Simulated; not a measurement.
Program: an electronic-structure code. Geometries: PBE0-D4/def2-TZVP. ΔE: electronic, gas phase. CCSD(T)/CBS adds triple-zeta CCSD(T) − MP2 to the extrapolated MP2 energy (def2 sets, frozen cores). DFT in def2-TZVPP. Each species was taken in one conformer, which may not be the lowest.

`O=CB[SiH3]` + `CN[SiH](C)S` → `C[SiH](S)N[SiH3]` + `CBC=O`  (redistribution)

| level | ΔE (kJ/mol) |
| --- | --- |
| PBE-D4 | -137.0 |
| r2SCAN-D4 | -153.6 |
| PBE0-D4 | -151.2 |
| ωB97X-V | -159.4 |
| PBE | -135.1 |
| PBE0 | -149.4 |
| SCS-MP2/def2-TZVPP | -169.6 |
| SCS-MP2/def2-QZVPP | -171.8 |

(1) What does CCSD(T)/CBS give? (Estimate.)

Largest T1 diagnostic among the species: 0.021, so the coupled-cluster value is less sure than usual.

Answers

(1) The calculation gave: -163.2 kJ/mol. The listed levels differ from it by 26.2, 9.6, 12.0, 3.8, 28.1, 13.8, -6.4, -8.6 kJ/mol.

In def2-TZVPP, CCSD(T) changes the Hartree–Fock value by +26.2 kJ/mol (the triples alone add +5.6 kJ/mol) and MP2 changes it by +16.3 kJ/mol. The D4 term adds −3.1 kJ/mol with B3LYP and −1.8 kJ/mol with PBE0; it sums over pairs of atoms, weighted by their polarisabilities, and B3LYP, whose exchange is more repulsive, gets the larger term. From PBE to PBE0 (25 % exact exchange), in def2-TZVPP and without D4, ΔE moves by −14.3 kJ/mol.

B3LYP here is the variant with VWN-RPA as its local correlation; programs differ in this.

CCSD(T)/CBS has its own doubt, a few kJ/mol and more with outer-core shells, so smaller differences from it don't rank the levels.

Wall times of runs on species here (9 to 14 atoms): PBE-D4/def2-TZVPP single point (4 runs), 2.2 to 5.5 s each on 2 to 4 threads, plus one NVIDIA H100 GPU for one of the runs; PBE0-D4/def2-TZVP vibrational analysis (3 runs), 2.1 to 5.1 min each on 2 to 4 threads. They ran on various AMD EPYC and Arm Neoverse processors. The hosts and some GPUs were shared, so the times are rough. The program was a development build.
